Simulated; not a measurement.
Born–Oppenheimer molecular dynamics of ClH₈NSi₂ (12 atoms, charge 0, multiplicity 1). It starts from a rough guess of a transition structure, not a stationary point.

Method: UKS CAM-B3LYP-D4/STO-3G.

```
ensemble                      : NVE (velocity Verlet)
time step                     : 0.5 fs
steps asked                   : 150
starting velocities drawn for : 300 K
seed                          : 988730
```

First frame:

```xyz
12
Properties=species:S:1:pos:R:3
Si -0.845 -0.271 0.089
Cl 0.271 -2.286 -0.870
H -1.844 -0.601 -0.916
H -1.336 1.006 0.666
N -0.530 -1.035 1.584
H 0.683 -0.576 -0.810
Si 1.018 1.262 -0.886
H -0.286 -2.008 1.650
H -0.904 -0.668 2.442
H 1.871 1.618 0.242
H 1.843 1.219 -2.091
H 0.059 2.340 -1.100
```

**Question.** What does the run give?

**Answer.** All steps were run.

```json
{
  "steps done": "150",
  "time covered": "75 fs",
  "mean temperature over the second half": "2705 K",
  "spread of the potential energy over the second half": "20.9 meV per atom",
  "mean potential energy of the second half above the start": "-259.2 meV per atom"
}
```

The conserved energy stayed within 0.3 meV per atom of its start (net change -0.017 meV per atom), so the integration is sound. The system heated up, since it started high on the potential surface and ran downhill. A run of 0.075 ps of so small a system gives no equilibrium averages. The orbitals stay closed-shell, which can raise the energy where a bond breaks towards radicals; this wasn't checked here. Limits of this set-up: minimal basis.

**Question.** What happens to the structure?

**Answer.** The step under study would form Si1–Si7, Cl2–H6 and break Si1–Cl2, H6–Si7. These pairs go: Si1–Si7 2.60 → 5.06 Å, Cl2–H6 1.76 → 4.52 Å, Si1–Cl2 2.49 → 2.36 Å, H6–Si7 1.87 → 1.36 Å. In the last frame they stand as before the step (other bonds may differ from the relaxed reactants and products). It ends as ClH4NSi + H4Si. Pairs count as bonded within 1.25 times the sum of covalent radii (0.12 Å more for H–H). Another seed would give other details.

**Question.** How do temperature and energy run in time?

**Answer.** 
| time (fs) | T (K) | potential energy less start (eV) | conserved less start (meV/atom) |
| --- | --- | --- | --- |
| 0.0 | 300 | 0.000 | 0.00 |
| 3.5 | 275 | 0.032 | -0.03 |
| 7.0 | 272 | 0.036 | -0.03 |
| 10.5 | 385 | -0.109 | 0.04 |
| 14.0 | 590 | -0.376 | -0.05 |
| 17.5 | 787 | -0.631 | -0.13 |
| 21.0 | 805 | -0.653 | -0.01 |
| 24.5 | 1135 | -1.081 | -0.17 |
| 28.0 | 1456 | -1.493 | 0.11 |
| 31.5 | 1833 | -1.981 | 0.02 |
| 35.0 | 2196 | -2.453 | -0.11 |
| 38.5 | 2374 | -2.682 | -0.07 |
| 42.0 | 2674 | -3.072 | -0.26 |
| 45.5 | 2581 | -2.947 | 0.09 |
| 49.0 | 2634 | -3.018 | -0.11 |
| 52.5 | 2597 | -2.970 | -0.09 |
| 56.0 | 2654 | -3.043 | -0.06 |
| 59.5 | 2902 | -3.365 | -0.09 |
| 63.0 | 3043 | -3.545 | 0.01 |
| 66.5 | 3000 | -3.492 | -0.18 |
| 70.0 | 2671 | -3.065 | 0.00 |
| 73.5 | 2623 | -3.004 | -0.13 |

Run time: 9.3 min on 1 thread of Arm Neoverse V2 (shared host), peak memory 0.17 GiB.
